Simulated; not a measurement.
**Halogen abstraction**

Start structure (CF7Si, doublet), relaxed at PBE0-D4/def2-TZVP:

```json
{"atom": "F1", "x (Å)": "-1.6636", "y (Å)": "-0.0939", "z (Å)": "-0.8607"}
{"atom": "Si2", "x (Å)": "-0.3886", "y (Å)": "0.4808", "z (Å)": "-1.5574"}
{"atom": "F3", "x (Å)": "0.7179", "y (Å)": "-0.6207", "z (Å)": "-1.6168"}
{"atom": "F4", "x (Å)": "-0.7498", "y (Å)": "0.9291", "z (Å)": "-3.0090"}
{"atom": "F5", "x (Å)": "0.1388", "y (Å)": "1.7113", "z (Å)": "-0.7519"}
{"atom": "C6", "x (Å)": "0.4185", "y (Å)": "-0.5180", "z (Å)": "1.6781"}
{"atom": "F7", "x (Å)": "0.1585", "y (Å)": "-1.8002", "z (Å)": "1.7657"}
{"atom": "F8", "x (Å)": "1.6943", "y (Å)": "-0.2710", "z (Å)": "1.8532"}
{"atom": "F9", "x (Å)": "-0.3260", "y (Å)": "0.1828", "z (Å)": "2.4989"}
```

The step: SiF₄ ([F][Si]([F])([F])[F]) + CF₃ ([F][C]([F])[F]) → CF₄ ([F][C]([F])([F])[F]) + SiF₃ ([F][Si]([F])[F]); bonds formed: F1–C6; bonds broken: F1–Si2. Basis: def2-TZVPP and def2-QZVPP; cores frozen in the correlated methods; orbitals are unrestricted. Extrapolation: Hartree–Fock as exp(−7.88 √X), correlation as X^−2.97. Energies below are by CCSD(T) at an estimated basis limit (MP2 extrapolated from triple and quadruple zeta, plus CCSD(T) − MP2 in triple zeta).

Problem. What are the electronic barrier and the energy of the step, from the start structure to the end structure? (An estimate is asked for; the value comes from the calculation.)

Solution. The calculation gives: Barrier 301.3 kJ/mol; step energy 145.9 kJ/mol (uphill); reverse barrier, their difference, 155.4 kJ/mol. Barrier and step energy count from the start structure, the reverse barrier from the end structure.

The saddle point: One imaginary mode of 751i cm⁻¹.
| pair | start (Å) | saddle (Å) | end (Å) |
| --- | --- | --- | --- |
| F1–C6 | 3.31 | 1.69 | 1.32 |
| F1–Si2 | 1.56 | 1.89 | 3.39 |

Zero-point energy (harmonic, PBE0-D4): ZPE is 66.7 kJ/mol at the start and 64.2 kJ/mol at the saddle, so the barrier goes from 301.3 to 298.9 kJ/mol.

T1 diagnostic: at most 0.018. ⟨S²⟩ of the unrestricted Hartree–Fock references: 0.75 to 0.80 (a pure state has 0.75). The unrestricted reference is spin-contaminated, which hurts MP2 most.

Radical steps of this kind take place in plasma deposition and etching.

Labels in which every atom is bracketed show which atoms are joined, not bond orders.

For scale, one of the runs: CCSD(T)/def2-TZVPP, 290 basis functions, launched by `dft run in.yaml --threads 4 --pin off --events-out ev --progress --plain --max-ram 66560MiB --backend cuda --devices 0, --max-vram 37GiB`. The run took 53 s on 4 CPU threads of an AMD EPYC 7R13 and a share of one NVIDIA H100 (shared host), with 2.1 GiB of host memory at its peak.
